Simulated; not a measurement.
The numbers below are computed, except where a source is named.
Ionisation ladder of calcium, from Ca to Ca19+. Each ion is in the ground configuration listed by NIST, and IE = E(next ion) - E(this ion), with E = 0 for the bare nucleus. Level of theory: Dirac Kohn-Sham, BLYP, spin-unpolarised, spherical densities, finite nucleus; open shells fill j = l - 1/2 first; Fermi nuclear charge, rms radius 3.4776 fm (a radial shooting solver on a logarithmic mesh with Libxc functionals).

species  configuration  E (hartree)  IE, Delta-SCF (eV)  IE, NIST (eV)       kind  error (eV)
Ca            [Ar] 4s2   -680.56749               6.230          6.113       exp.      +0.116
Ca+           [Ar] 4s1   -680.33856              11.958         11.872       exp.      +0.086
Ca2+              [Ar]   -679.89910              50.963         50.913       exp.      +0.050
Ca3+      [Ne] 3s2 3p5   -678.02625              68.121         67.273  semi-emp.      +0.847
Ca4+      [Ne] 3s2 3p4   -675.52286              86.358           84.3  semi-emp.      +2.018
Ca5+      [Ne] 3s2 3p3   -672.34925              105.57          108.8  semi-emp.        -3.2
Ca6+      [Ne] 3s2 3p2   -668.46946              126.27          127.2  semi-emp.        -0.9
Ca7+      [Ne] 3s2 3p1   -663.82930              147.22          147.2       exp.        0.0
Ca8+          [Ne] 3s2   -658.41898              189.75          188.5  semi-emp.        +1.2
Ca9+          [Ne] 3s1   -651.44587              211.87         211.28  semi-emp.        +0.6
Ca10+             [Ne]   -643.65985              593.03          591.6  semi-emp.        +1.4
Ca11+     [He] 2s2 2p5   -621.86649              663.05            658  semi-emp.        +4.9
Ca12+     [He] 2s2 2p4   -597.49979              735.69            729  semi-emp.        +7.1
Ca13+     [He] 2s2 2p3   -570.46355              810.79            817  semi-emp.        -6.4
Ca14+     [He] 2s2 2p2   -540.66739              893.17          894.0  semi-emp.        -0.8
Ca15+     [He] 2s2 2p1   -507.84382              972.89          973.7  semi-emp.        -0.8
Ca16+         [He] 2s2   -472.09085              1089.1         1086.8  semi-emp.        +2.3
Ca17+         [He] 2s1   -432.06742              1154.9         1157.7     theory        -2.8
Ca18+             [He]   -389.62468              5159.8         5128.9     theory       +31.0
Ca19+              1s1   -200.00460              5442.4         5469.9     theory       -27.5

Reference values: NIST Atomic Spectra Database (exp. = measured, semi-emp. = semi-empirical, theory = theoretical value adopted there). Errors are taken from the NIST values before rounding. The ionisation energy per charge of the ion left behind rises most, in proportion, at Ca18+ ([He]), from 64.163 to 271.57 eV. Against the entries that are not theoretical the mean signed error is +0.3 % and the largest -2.9 %. Spin polarisation and multiplet splitting are left out, so open shells lie too high by an amount that depends on their filling.

Beside tabulated values, note that spin-unpolarised runs miss the spin-polarisation part of the exchange energy of open shells.

Run times: 20 timed runs behind this took 0.02 to 0.08 s of wall time each (median 0.04 s), on one thread (processor not recorded).
